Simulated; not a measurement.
Reactions of CH₆BClGeO, SMILES `OC[B](Cl)[GeH3]`.

Computed with an electronic-structure code on PBE0-D4/def2-TZVP structures; ΔE is electronic, products minus reactants. CCSD(T)/CBS adds triple-zeta CCSD(T) − MP2 to the extrapolated MP2 energy (def2 sets, frozen cores). This one scheme is used for every species. DFT in def2-TZVPP. B3LYP here is the variant with VWN-RPA as its local correlation; programs differ in this. For Ge, Se outer-core shells are correlated without core-valence functions, which leaves a few kJ/mol of doubt a bond. Scalar relativity is left out up to krypton. Each species was taken in one conformer, which may not be the lowest.

```
                                                                                reaction  B3LYP-D4 (kcal/mol)  CCSD/CBS(def2) (kcal/mol)  PBE0-D4 (kcal/mol)  r2SCAN-D4 (kcal/mol)
                   `OC[B](Cl)[GeH3]` + `C=C(C)[SeH]` → `C[B](Cl)[GeH3]` + `C=C([SeH])CO`                 -3.1                       -3.8                -3.3                  -3.3
                       `OC[B](Cl)[GeH3]` + `NC(N)(F)F` → `N[C](F)(F)[GeH3]` + `NB(Cl)CO`                -26.3                      -25.0               -23.7                 -24.8
                                     `OC[B](Cl)[GeH3]` + `C#N` → `OCBCl` + `N#[C][GeH3]`                 -8.8                       -8.7                -8.0                  -8.5
                         `OC[B](Cl)[GeH3]` + `OC(F)(F)F` → `FC(F)(F)[O][GeH3]` + `OCBCl`                -11.8                      -10.7                -8.7                 -10.6
`OC[B](Cl)[GeH3]` + `C=[CH][Ge]([F])([F])[F]` → `[F][Ge]([F])([F])[GeH3]` + `C=CB(Cl)CO`                -18.0                      -14.8               -16.8                 -16.9
                                       `OC[B](Cl)[GeH3]` + NH₃ → `[NH2][GeH3]` + `OCBCl`                 -1.8                       -1.7                -0.6                  -1.3
                                        `OC[B](Cl)[GeH3]` + HCl → `[Cl][GeH3]` + `OCBCl`                -20.3                      -19.4               -19.3                 -20.0
      `OC[B](Cl)[GeH3]` + `C=[CH][Al]([Cl])[Cl]` → `C=CB(Cl)CO` + `[Cl][Al]([Cl])[GeH3]`                -12.9                      -12.1               -13.6                 -12.8
                         `OC[B](Cl)[GeH3]` + `BN(C)C=C` → `B[N](C)[GeH3]` + `C=CB(Cl)CO`                -12.7                      -13.8               -10.6                 -11.4
               `OC[B](Cl)[GeH3]` + `[SiH3]N[SiH3]` → `[SiH3][N]([SiH3])[GeH3]` + `OCBCl`                 -5.8                       -6.0                -4.6                  -5.1
```

Problem. Give the CCSD(T)/CBS values in the same order. (Estimate.)

Solution. Computed: -3.7, -25.1, -8.3, -10.3, -14.7, -1.2, -18.7, -12.0, -13.5, -6.1 kcal/mol.

Largest T1 diagnostic: 0.014, for `C#N`.

Wall times of runs on species here (2 to 13 atoms): PBE0-D4/def2-TZVPP single point (25 runs), 0.2 to 6.5 s each on 2 to 4 threads; B3LYP-D4/def2-TZVPP single point (25 runs), 0.25 to 10 s each on 2 to 4 threads; r2SCAN-D4/def2-TZVPP single point (25 runs), 0.6 to 11 s each on 2 to 4 threads; PBE0-D4/def2-TZVP relaxation (25 runs), 0.65 s to 2.6 min each on 2 to 4 threads, plus one NVIDIA H100 GPU for 2 of the runs; PBE0-D4/def2-TZVP vibrational analysis (20 runs), 1.5 s to 4.3 min each on 2 to 4 threads, plus one NVIDIA H100 GPU for one of the runs; CCSD(T)/def2-TZVPP single point (25 runs), 0.25 s to 6.7 min each on 2 to 4 threads, plus one NVIDIA H100 GPU for 3 of the runs. They ran on various AMD EPYC, Arm Neoverse and Intel Xeon processors (where recorded). Some hosts and some GPUs were shared, and the program was a development build.
